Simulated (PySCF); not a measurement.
## Bonding in `O=CNC1=C[SiH2]C=C1`

Species: C5H7NOSi.
Atom-mapped SMILES: `[O:1]=[CH:2][NH:3][C:4]1=[CH:5][SiH2:6][CH:7]=[CH:8]1` (hydrogens: H9 on C2; H10 on N3; H11 on C5; H12, H13 on Si6; H14 on C7; H15 on C8)

Cartesian coordinates in Å at the GFN2-xTB level; atoms count from 1:
```
atom  x, y, z in Å
O1     2.480   -1.840    0.132
C2     2.659   -0.667   -0.065
N3     1.712    0.298   -0.163
C4     0.328    0.138   -0.050
C5    -0.336   -1.009    0.176
Si6   -2.178   -0.651    0.249
C7    -1.809    1.176   -0.075
C8    -0.490    1.344   -0.191
H9     3.673   -0.237   -0.193
H10    2.024    1.244   -0.332
H11    0.174   -1.947    0.292
H12   -2.779   -0.868    1.565
H13   -2.957   -1.264   -0.828
H14   -2.501    1.996   -0.162
H15   -0.005    2.295   -0.377
```

Bond orders from the PBE0/pcSseg-1 density (PySCF). Isolated species at its GFN2-xTB geometry (one conformer only).

Question: Where do the orders between heavy atoms depart from those drawn in the SMILES?

Answer: The largest departure is 0.218, at C4–C5 (drawn double, 1.782). Drawn single, order above 1.12: C2–N3 (1.143). Drawn single, order below 0.88: Si6–C7 (0.877).

Question: Give the Mayer order of every bond, beside its length.

Answer: 
```json
{"bond": "O1–C2", "drawn as": "double", "length (Å)": "1.203", "Mayer order": "1.934"}
{"bond": "C2–N3", "drawn as": "single", "length (Å)": "1.355", "Mayer order": "1.143"}
{"bond": "N3–C4", "drawn as": "single", "length (Å)": "1.398", "Mayer order": "0.989"}
{"bond": "C4–C5", "drawn as": "double", "length (Å)": "1.344", "Mayer order": "1.782"}
{"bond": "C5–Si6", "drawn as": "single", "length (Å)": "1.877", "Mayer order": "0.903"}
{"bond": "Si6–C7", "drawn as": "single", "length (Å)": "1.892", "Mayer order": "0.877"}
{"bond": "C7–C8", "drawn as": "double", "length (Å)": "1.334", "Mayer order": "1.885"}
{"bond": "C8–C4", "drawn as": "single", "length (Å)": "1.465", "Mayer order": "1.037"}
{"bond": "C2–H9", "drawn as": "single", "length (Å)": "1.109", "Mayer order": "0.939"}
{"bond": "N3–H10", "drawn as": "single", "length (Å)": "1.011", "Mayer order": "0.918"}
{"bond": "C5–H11", "drawn as": "single", "length (Å)": "1.074", "Mayer order": "0.917"}
{"bond": "Si6–H12", "drawn as": "single", "length (Å)": "1.463", "Mayer order": "0.933"}
{"bond": "Si6–H13", "drawn as": "single", "length (Å)": "1.463", "Mayer order": "0.933"}
{"bond": "C7–H14", "drawn as": "single", "length (Å)": "1.077", "Mayer order": "0.940"}
{"bond": "C8–H15", "drawn as": "single", "length (Å)": "1.083", "Mayer order": "0.958"}
```

By pair of heavy elements: C–N: lowest N3–C4 (0.989, 1.398 Å), highest C2–N3 (1.143, 1.355 Å). C–C: lowest C8–C4 (1.037, 1.465 Å), highest C7–C8 (1.885, 1.334 Å). C–Si: lowest Si6–C7 (0.877, 1.892 Å), highest C5–Si6 (0.903, 1.877 Å).

Question: Sum the orders of all bonds at each heavy atom with more than one neighbour and set the sums beside the valence in the SMILES.

Answer: C2 4.016 (drawn 4), N3 3.050 (drawn 3), C4 3.808 (drawn 4), C5 3.602 (drawn 4), Si6 3.646 (drawn 4), C7 3.702 (drawn 4), C8 3.880 (drawn 4). Orders between atoms that aren't bonded are not in these sums.

Mayer orders depend on the basis set.

The run behind these numbers computed NMR shieldings as well. On an AMD EPYC with one thread, shared host with 64 logical CPUs at a one-minute load of 56, this took 86 s of wall time (grids of density and orbitals included) and 0.80 GiB of memory at its peak.
